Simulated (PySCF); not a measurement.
# Telling isomers of C5H7N3 apart by NMR

- J: B3LYP/pcJ-1 (spin–dipole term left out of most H,H and C,H couplings)
- structure optimised with PBE0-D3(BJ)/def2-SVP
- σ from GIAO-PBE0/pcSseg-1
- program: PySCF
- a single conformation, non-relativistic Hamiltonian, isolated molecule, fast rotation and ring inversion assumed for equivalent nuclei

References, each an isolated molecule treated in the same way: TMS for $^{1}$H (σref 31.27) and $^{13}$C (σref 184.41). Multiplet labels drop J under 1 Hz and among equivalent protons, and merge close values. Unscaled 3J(H,H) run several per cent high. Shifts are as computed. Against solution values, carbons near 30 ppm lie about +2 ppm off and those near 130 ppm about +5 ppm. Of 1313 compounds with measured shifts, 239 miss one by over three times the rms of a fit or turn the order of signals round; such compounds aren't used in these exercises. OH and NH positions are gas-phase values without hydrogen bonding to other molecules.

(1) Tabulate the signals of `c1n[nH]nc1C1CC1`, `C=Cc1cnnn1C` and their relative energies.

(2) What is the quickest way to tell c1n[nH]nc1C1CC1 from C=Cc1cnnn1C?

## Answers

(1) 
```tsv
SMILES	carbon types	δC	δH	E rel. (kcal/mol)
c1n[nH]nc1C1CC1	1×C 2×CH 2×CH2	154.9, 136.4, 13.0, 8.9	10.19 (br s, 1H), 7.51 (s, 1H), 1.57 (m, 1H), 1.02 (m, 2H), 0.99 (m, 2H)	0.0
C=Cc1cnnn1C	1×C 2×CH 1×CH2 1×CH3	138.8, 134.4, 127.9, 123.7, 34.1	7.97 (s, 1H), 6.60 (dd, 1H), 6.15 (d, 1H), 5.70 (d, 1H), 3.85 (s, 3H)	3.1
```

Energies are electronic energies at PBE0/pcSseg-1 on these geometries, without zero-point or thermal terms, each for the one conformer computed, which needn't be the lowest.

(2) Count the carbon signals: 4 against 5. The first has a three-membered-ring carbon (CH2) at 13.0 ppm, the second a terminal =CH2 carbon at 123.7 ppm. Their most deshielded carbons lie at 154.9 and 138.8 ppm. In the proton spectra the most deshielded non-exchanging signals are 7.51 (s, 1H) and 7.97 (s, 1H).

Wall times with 15 atoms in the input: PBE0/pcSseg-1 NMR shielding (2 runs), 17 to 21 s each; B3LYP/pcJ-1 indirect spin-spin coupling (2 runs), 76 to 96 s each. They ran on one thread of Arm Neoverse V2. This isn't a like-for-like benchmark. The hosts were shared with other jobs.
